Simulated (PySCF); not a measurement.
Dipole polarisabilities along group 16

Calculated with PySCF 2.14 for the ground configurations, without spin-orbit coupling: coupled response for Hartree-Fock and DFT, finite fields for MP2 and CCSD(T), with O 1s2; S [Ne]; Se 3s2 3p6 3d10; Te 4s2 4p6 4d10; Po 5s2 5p6 5d10 frozen. Mean α in bohr³, C₆ of like pairs in atomic units.

```
                                                        species  α UHF  α PBE  α PBE0  α MP2  α CCSD(T)  α recommended (Schwerdtfeger and Nagle)  C₆ UHF  C₆ PBE  C₆ PBE0
               O [He] 2s2 2p4 (aug-cc-pwCVDZ, non-relativistic)  4.188  4.796   4.565  4.433      4.505                                5.3 ± 0.2   12.15   14.18    13.44
               S [Ne] 3s2 3p4 (aug-cc-pwCVDZ, non-relativistic)  17.82  19.09   18.55  17.96      18.13                               19.4 ± 0.1   123.0   133.4    129.0
     Te [Kr] 4d10 5s2 5p4 (aug-cc-pwCVDZ-PP with ECP28MDF, ECP)  36.74  39.43   38.14  36.98      37.36                                   38 ± 4   406.5   439.1    422.8
Po [Xe] 4f14 5d10 6s2 6p4 (aug-cc-pwCVDZ-PP with ECP60MDF, ECP)  43.24  47.03   45.28  43.84      44.31                                   44 ± 4   533.1   584.3    559.5
```

(1) Fill in the row of Se [Ar] 3d10 4s2 4p4 (aug-cc-pwCVDZ-PP with ECP10MDF, ECP).

Hartree-Fock lacks correlation. MP2 and CCSD(T) carry the error of the frozen core. All values carry a basis error, and heavy open shells lack spin-orbit coupling.

## Answers

(1) α UHF 23.87; α PBE 26.07; α PBE0 25.13; α MP2 24.14; α CCSD(T) 24.43; α recommended (Schwerdtfeger and Nagle) 28.9 ± 1; C₆ UHF 199.3; C₆ PBE 221.3; C₆ PBE0 211.9.
